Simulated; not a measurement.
Coulomb parameter of the 6d shell of the bohrium ion Bh2+ in the model configuration [Rn] 5f14 6d2.5 7s1 7p1.5, as a second difference U = [E(n + 0.5) + E(n - 0.5) - 2 E(n)] / (0.5)^2 with all orbitals relaxed. "Bare": the charge of the atom changes with n. "Screened": the 7p shell takes up the change at fixed total charge, which measures U(6d,6d) + U(7p,7p) - 2 U(6d,7p). Method: scalar-relativistic Kohn-Sham, PBEsol, spin-unpolarised, spherical densities, finite nucleus; Fermi nuclear charge, rms radius 5.97 fm (estimated from 0.836 A^(1/3) + 0.57 fm); computed with a radial shooting solver on a logarithmic mesh with Libxc functionals.

case                       configuration  E - E(n) (eV)
start          [Rn] 5f14 6d2.5 7s1 7p1.5          0.000
bare +0.5        [Rn] 5f14 6d3 7s1 7p1.5        -11.673
bare -0.5        [Rn] 5f14 6d2 7s1 7p1.5         14.279
screened +0.5      [Rn] 5f14 6d3 7s1 7p1         -4.911
screened -0.5      [Rn] 5f14 6d2 7s1 7p2          5.274

U(bare) = 10.427 eV, U(screened by 7p) = 1.451 eV, against the Slater integral F0(6d,6d) = 13.047 eV with frozen orbitals.

Run times: 5 timed runs behind this took 0.19 to 0.2 s of wall time each (median 0.19 s), on one thread (processor not recorded).
